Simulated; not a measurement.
Lr II, 102 electrons, occupied as [Xe] 4f14 5d10 5f14 6s1.5 6p6 7s2 7p0.5 (fractional occupations, a model configuration). All-electron calculation, scalar-relativistic Kohn-Sham, PBE, spin-polarised, spherical densities, point nucleus; open shells are filled with parallel spins first (spin-orbit coupling, left out, can overturn this in heavy ions). Program: a radial shooting solver on a logarithmic mesh with Libxc functionals.

X-ray form factor f0, the Fourier transform of the density (f0(0) = 102):

sin(theta)/lambda (1/angstrom),f0 (electrons)
0.05,100.655
0.1,97.273
0.15,92.943
0.2,88.281
0.25,83.530
0.3,78.834
0.4,70.085
0.5,62.631
0.6,56.487
0.8,47.164
1,40.446
1.25,34.182
1.5,29.190
2,21.383

Time and hardware: the run behind this took 0.45 s of wall time on one thread (processor not recorded).
